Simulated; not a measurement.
C3H7BO can be A, `BC1(O)CC1`, or B, `CC1CB1O`.

Calculated with an electronic-structure code (gas phase, PBE0-D4/def2-TZVP geometries, no zero-point term in ΔE). CCSD(T)/CBS adds triple-zeta CCSD(T) − MP2 to the extrapolated MP2 energy (def2 sets, frozen cores). DFT in def2-TZVPP. B3LYP here is the variant with VWN-RPA as its local correlation; programs differ in this. One conformer a species, not always the lowest.

Task: Which isomer does CCSD(T)/CBS put lower? Give the gap. (Estimate.)

Result: The calculation gave: B, by 170.4 kJ/mol.

Task: Give E(B) − E(A) in kJ/mol with PBE0-D4, B3LYP, B3LYP-D4, B2PLYP, CCSD(T)/def2-TZVPP, r2SCAN-D4, ωB97M-V. (Estimate.)

Result: the program gave: PBE0-D4 -167.0, B3LYP -180.5, B3LYP-D4 -177.3, B2PLYP -176.5, CCSD(T)/def2-TZVPP -168.5, r2SCAN-D4 -166.7, ωB97M-V -169.9. None reverses the order clearly.

Largest T1 diagnostic: 0.011.

In def2-TZVPP, CCSD(T) changes the Hartree–Fock value by +25.7 kJ/mol (the triples alone add +7.0 kJ/mol) and MP2 changes it by +27.2 kJ/mol. From PBE to PBE0 (25 % exact exchange), in def2-TZVPP and without D4, E(B) − E(A) moves by −4.9 kJ/mol.

Wall times of runs on species here (12 atoms): PBE0-D4/def2-TZVPP single point (2 runs), 2.3 to 2.5 s each; PBE0-D4/def2-TZVP vibrational analysis, 2.3 min. They ran on 4 threads of Arm Neoverse V1 (where recorded). Some hosts were shared, so the times are rough. The program was a development build.
